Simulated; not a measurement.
Values are calculated unless marked as measured or tabulated.
Exchange energies: the exact (Fock) value of the Kohn-Sham orbitals and density-functional approximations, as 100 (|E| - |E exact|)/|E exact|, negative where the magnitude is too small. Species: Lu3+ [Xe] 4f14; Ba [Xe] 6s2; He [He]; Os3+ [Xe] 4f14 5d5. Code: a radial shooting solver on a logarithmic mesh with Libxc functionals. Model: non-relativistic Kohn-Sham, exchange-only LDA, spin-polarised, spherical densities, point nucleus. Every spin shell is full or empty, so the densities are truly spherical. Functionals are evaluated on that one density, not self-consistently.

functional           Lu3+        Ba         He      Os3+
exact (hartree)  -281.810  -188.909  -0.986982  -316.022
LDA                 -3.82     -4.64     -13.60     -3.83
PBE                 -0.13     -0.41      -0.74     -0.28
RPBE                0.00     -0.24      +1.01     -0.15
AM05                -3.59     -4.35     -10.34     -3.62
G96                 +0.68     +0.37      +0.65     +0.53
r2SCAN              +0.01     -0.14      +0.72     -0.12
MS2                 -0.46     -0.62      +0.95     -0.60
MVS                 +0.22     +0.04      +0.78     +0.12

Run times: 4 timed runs behind this needed 0.04 to 0.21 s of wall time each, on one thread (processor not recorded).
